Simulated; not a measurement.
Results of a calculation; reference values are marked as such.
Numerical settings for the berkelium ion Bk3+, [Rn] 5f8. Level of theory: scalar-relativistic Kohn-Sham, LDA (Slater exchange, Perdew-Wang correlation), spin-unpolarised, spherical densities, finite nucleus; Fermi nuclear charge, rms radius 5.82 fm (estimated from 0.836 A^(1/3) + 0.57 fm) (a radial shooting solver on a logarithmic mesh with Libxc functionals). The defaults (mesh step 0.008 in ln r, mesh end at 40 bohr or more with all orbitals vanishing there, Anderson mixing 0.5 over 9 steps, residual threshold near 1e-9 with the energy settled to 1e-9 hartree or 1e-11 of itself, here a cap of 64 iterations) give E = -32030.988 hartree and 5f at -32.069 eV in 15 iterations. Run on one thread of a shared host, so times are rough (Arm Neoverse V1): 0.18 s of CPU time, 0.18 s wall, 15 iterations on 2259 mesh points. Changes against that run (0 stands for a change within the tolerance of the run):

setting,iterations,converged,E (mhartree),e(5f) (meV),CPU (s)
mesh step in ln r 0.005,15,yes,0,0,0.28
mesh step in ln r 0.12,4,no,diverged,-,0.01
mesh step in ln r 0.2,4,no,diverged,-,0.01
mesh end (bohr) 2,13,level above zero,+1.08e+04,+4.2e+04,0.13
mesh end (bohr) 12,15,yes,0,0,0.18
residual threshold 0.1,11,yes,0,+1.59,0.15
residual threshold 0.001,11,yes,0,+1.59,0.15
mixing 2.5,17,yes,0,0,0.2
"linear mixing, mixing 0.2",64,no,-0.00103,-0.00442,0.61
"linear mixing, mixing 0.8",64,no,+633,+7.1e+03,0.93
mixing history 2,21,yes,0,0,0.22
iteration cap 5,5,no,+23.6,-1.76e+03,0.08

Settled on a wrong energy, with an occupied level pushed above zero by the early mesh end: mesh end (bohr) 2 (+10.8 hartree). Apart from these: no run marked as converged misses the energy by more than 1 mhartree. A mesh that ends early acts as a hard wall.
